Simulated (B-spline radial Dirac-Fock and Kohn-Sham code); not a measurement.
**Form factor and incoherent scattering function of Hf⁺**

System: hafnium as Hf⁺, configuration [Xe] 4f14 5d1 6s2.

Calculated with a radial B-spline solver, using relativistic Hartree-Fock (Dirac-Fock) wave functions, averaged over the configuration. f₀ is the Fourier transform of the spherical electron density, S the Waller-Hartree incoherent function, and s = sin θ/λ. The electron scattering factor follows from the Mott-Bethe formula f_e = 0.023934 Å⁻¹·(Z − f₀)/s².

| s (Å⁻¹) | f₀ | S | f_e (Å) |
| --- | --- | --- | --- |
| 0 | 71.000 | 0.000 | – |
| 0.1 | 67.392 | 4.035 | 11.028 |
| 0.12 | 66.136 | 5.092 | 9.746 |
| 0.14 | 64.825 | 6.116 | 8.762 |
| 0.18 | 62.138 | 8.123 | 7.285 |
| 0.21 | 60.111 | 9.610 | 6.452 |
| 0.26 | 56.746 | 12.007 | 5.401 |
| 0.32 | 52.780 | 14.697 | 4.492 |
| 0.39 | 48.378 | 17.632 | 3.717 |
| 0.47 | 43.804 | 20.726 | 3.055 |
| 0.57 | 38.835 | 24.128 | 2.443 |
| 0.7 | 33.452 | 27.912 | 1.883 |
| 0.85 | 28.430 | 31.735 | 1.443 |
| 1.03 | 23.792 | 35.785 | 1.088 |
| 1.25 | 19.845 | 40.126 | 0.799 |
| 1.52 | 16.810 | 44.735 | 0.572 |
| 1.85 | 14.404 | 49.235 | 0.403 |
| 2.26 | 11.952 | 53.240 | 0.281 |
| 2.74 | 9.385 | 56.501 | 0.200 |
| 3.34 | 7.027 | 59.433 | 0.139 |
| 4.06 | 5.482 | 61.994 | 0.097 |
| 4.94 | 4.552 | 64.232 | 0.066 |
| 6.01 | 3.733 | 66.109 | 0.045 |

f₀ starts at the number of electrons, 71, and has fallen to half at s ≈ 0.65 Å⁻¹. The sum of ⟨r²⟩ over the electrons is 58.62 bohr². For an ion f_e diverges as s goes to zero, because of the net charge.
